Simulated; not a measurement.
Reactions of C$_{2}$H$_{4}$BClO, SMILES `BC(=O)CCl`.

Calculated with an electronic-structure code (gas phase, PBE0-D4/def2-TZVP geometries, no zero-point term in ΔE). CBS: MP2 limit from def2 TZ/QZ plus the TZ coupled-cluster correction, frozen cores. This one scheme is used for every species, atoms too. DFT in def2-TZVPP. No spin–orbit coupling; open shells (•) take unrestricted orbitals. Spin–orbit coupling would lower the free atoms: a little for B, C, Cl, O. One conformer a species, not always the lowest. Close contacts that the SMILES don't draw, and that count in the energies: Cl···B 2.37 Å in `BC(=O)CCl`; O···B 1.68 Å in `BC(N)=O`; F···B 1.87 Å in `B[SiH2]C(B)F`.

| reaction | CCSD(T)/CBS(def2) (kJ/mol) |
| --- | --- |
| `BC(=O)CCl` + NH₃ → `BC(N)=O` + `CCl` | -59 |
| `BC(=O)CCl` + H₂ → `O=CCCl` + BH₃ | ? |
| `BC(=O)CCl` + `BC(F)[SiH3]` → `B[SiH2]C(B)F` + `O=CCCl` | 24 |
| `BC(=O)CCl` → B• + 2 C• + Cl• + 4 H• + O• | 3433 |
| `BC(=O)CCl` + `O[SiH2][SiH3]` → `O[SiH]([SiH3])CCl` + `BC=O` | -6 |
| `BC(=O)CCl` + CH₃SH → `CSC(=O)CCl` + BH₃ | -4 |
| `BC(=O)CCl` → `ClBC1CO1` | -71 |
| `BC(=O)CCl` + CH₃OH → `BC(=O)OC` + `CCl` | ? |
| `BC(=O)CCl` + `CCN` → `BNCC` + `O=CCCl` | -153 |
| `BC(=O)CCl` → `ClC1CBO1` | ? |

Q: Fill in the missing values. (Estimate.)

A: The calculation gave: `BC(=O)CCl` + H₂ → `O=CCCl` + BH₃: -9.0 kJ/mol; `BC(=O)CCl` + CH₃OH → `BC(=O)OC` + `CCl`: -62.3 kJ/mol; `BC(=O)CCl` → `ClC1CBO1`: -153.2 kJ/mol.

Largest T1 diagnostic: 0.021, for `BC=O`.

Wall-clock times of runs on species here (2 to 12 atoms): PBE0-D4/def2-TZVPP single point (20 runs), 0.05 to 4.5 s each; PBE0-D4/def2-TZVP vibrational analysis (18 runs), 0.15 s to 3.3 min each. They ran on 2 to 4 threads of various AMD EPYC, Arm Neoverse and Intel Xeon processors (where recorded). Some hosts were shared, and the program was a development build.
